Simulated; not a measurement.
Results of a calculation; reference values are marked as such.
Ag III, configuration [Kr] 4d9.

Level of theory: Dirac Kohn-Sham, PBEsol, spin-unpolarised, spherical densities, point nucleus; open shells fill j = l - 1/2 first (a radial shooting solver on a logarithmic mesh with Libxc functionals).

Energy parts (eV):
| part | energy |
|---|---|
| total | -144590.959 |
| kinetic | 151312.877 |
| electron-nucleus | -349737.733 |
| Hartree | 57812.756 |
| exchange-correlation | -3978.859 |

Orbitals (lengths in bohr, moments of r in powers of bohr):
\begin{tabular}{lrrrr}
orbital & occ. & eigenvalue (eV) & <r^2> & small-component weight \\ \hline
1s1/2 & 2 & -25324.14 & 0.001309 & 2.96e-02 \\
2s1/2 & 2 & -3747.248 & 0.02142 & 6.20e-03 \\
2p1/2 & 2 & -3484.400 & 0.01600 & 6.22e-03 \\
2p3/2 & 4 & -3309.223 & 0.01733 & 5.97e-03 \\
3s1/2 & 2 & -705.2862 & 0.1555 & 1.74e-03 \\
3p1/2 & 2 & -600.7358 & 0.1509 & 1.69e-03 \\
3p3/2 & 4 & -569.8176 & 0.1600 & 1.62e-03 \\
3d3/2 & 4 & -384.5783 & 0.1410 & 1.51e-03 \\
3d5/2 & 6 & -378.3495 & 0.1437 & 1.49e-03 \\
4s1/2 & 2 & -117.3996 & 0.9382 & 4.44e-04 \\
4p1/2 & 2 & -84.3958 & 1.088 & 3.87e-04 \\
4p3/2 & 4 & -79.2414 & 1.158 & 3.67e-04 \\
4d3/2 & 4 & -29.2331 & 2.023 & 2.28e-04 \\
4d5/2 & 5 & -28.6144 & 2.075 & 2.23e-04 \\
\end{tabular}

The highest occupied level is 4d5/2 at -28.614 eV. The density falls to 0.001 e/bohr^3 at r = 3.30 bohr. For comparison, the ionisation energy in NIST's Atomic Spectra Database is 34.8 eV (semi-empirical). In exact Kohn-Sham theory the highest level is minus the ionisation energy, but local and semilocal functionals leave it too shallow, through self-interaction and a potential that decays too fast; potentials with the right tail come closer. Summed over all electrons, <r^2> = 29.98 bohr^2, which gives a Langevin (diamagnetic) susceptibility term of -23.7 x 10^-6 cm^3/mol.

Beside tabulated values, note that spin-unpolarised runs miss the spin-polarisation part of the exchange energy of open shells.

Cost: the run behind this took 0.16 s of wall time on one thread (processor not recorded).
